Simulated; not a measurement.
Basis-set series for C₃H₁₁MoN₃O, SMILES `C[O][Mo](=[NH])(=[NH])[N](C)C`. The species carries charge 0 and has multiplicity 1. Mo takes the def2 core potential. Geometry: relaxed with PBE0-D4/def2-TZVP. It is one conformer, not always the lowest.

```
functional       basis  functions  energy (Eh)  HOMO (eV)  LUMO (eV)
   PBE0-D4    def2-SVP        184   -427.99572      -6.36      -0.69
   PBE0-D4  def2-QZVPP        810   -428.45680      -6.49      -0.90
   ωB97M-V    def2-SVP        184   -428.13743      -8.52       1.31
   ωB97M-V  def2-QZVPP        810   -428.61522      -8.66       0.69
```

Task: Give the rows for def2-TZVPP. (An estimate is asked.)

Result: The calculation gave: 
```json
{"functional": "PBE0-D4", "basis": "def2-TZVPP", "functions": "427", "energy (Eh)": "-428.43189", "HOMO (eV)": "-6.46", "LUMO (eV)": "-0.86"}
{"functional": "ωB97M-V", "basis": "def2-TZVPP", "functions": "427", "energy (Eh)": "-428.59097", "HOMO (eV)": "-8.64", "LUMO (eV)": "1.05"}
```

Positive LUMOs are unbound and depend on the basis.

Program: an electronic-structure code.

Wall times of runs on this molecule (19 atoms): PBE0-D4/def2-SVP single point, 3 s on 4 threads; PBE0-D4/def2-TZVP relaxation, 49 s on one NVIDIA H100 GPU, with 4 threads. The processor was AMD EPYC 7R13. The hosts and some GPUs were shared, so the times are rough. The program was a development build.
